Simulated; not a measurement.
Species: Ne I. Configuration: [Ne]. All-electron calculation, non-relativistic Kohn-Sham, TPSS, spin-polarised, spherical densities, point nucleus; meta-GGA in the generalised Kohn-Sham scheme. Program: a radial shooting solver on a logarithmic mesh with Libxc functionals.

Radial electron density D(r) = 4 pi r^2 rho(r):

| r (bohr) | D(r) (e/bohr) |
|---|---|
| 0.007681 | 0.3948 |
| 0.008523 | 0.4780 |
| 0.009457 | 0.5776 |
| 0.01049 | 0.6966 |
| 0.01164 | 0.8382 |
| 0.01292 | 1.006 |
| 0.01445 | 1.221 |
| 0.01604 | 1.456 |
| 0.01779 | 1.731 |
| 0.01974 | 2.050 |
| 0.02191 | 2.418 |
| 0.02431 | 2.838 |
| 0.02719 | 3.352 |
| 0.03017 | 3.890 |
| 0.03347 | 4.485 |
| 0.03714 | 5.134 |
| 0.04121 | 5.831 |
| 0.04573 | 6.566 |
| 0.05074 | 7.322 |
| 0.05676 | 8.136 |
| 0.06298 | 8.863 |
| 0.06988 | 9.532 |
| 0.07754 | 10.10 |
| 0.08604 | 10.55 |
| 0.09547 | 10.82 |
| 0.1068 | 10.89 |
| 0.1185 | 10.74 |
| 0.1315 | 10.36 |
| 0.1459 | 9.782 |
| 0.1619 | 9.040 |
| 0.1796 | 8.195 |
| 0.2009 | 7.257 |
| 0.2229 | 6.455 |
| 0.2473 | 5.806 |
| 0.2745 | 5.379 |
| 0.3045 | 5.218 |
| 0.3379 | 5.330 |
| 0.378 | 5.716 |
| 0.4194 | 6.242 |
| 0.4653 | 6.830 |
| 0.5163 | 7.367 |
| 0.5729 | 7.749 |
| 0.6357 | 7.900 |
| 0.7054 | 7.781 |
| 0.789 | 7.357 |
| 0.8755 | 6.725 |
| 0.9714 | 5.924 |
| 1.078 | 5.025 |
| 1.196 | 4.101 |
| 1.327 | 3.214 |
| 1.484 | 2.359 |
| 1.647 | 1.692 |
| 1.828 | 1.160 |
| 2.028 | 0.7613 |
| 2.25 | 0.4780 |
| 2.497 | 0.2868 |
| 2.793 | 0.1566 |
| 3.099 | 0.08424 |
| 3.438 | 0.04248 |
| 3.815 | 0.01989 |

D(r) has 2 maxima, at r = 0.104, 0.641 bohr, and minima at 0.307 bohr, inside which lie 2.21 electrons.

Timing: the run behind this took 0.15 s on one thread (processor not recorded).
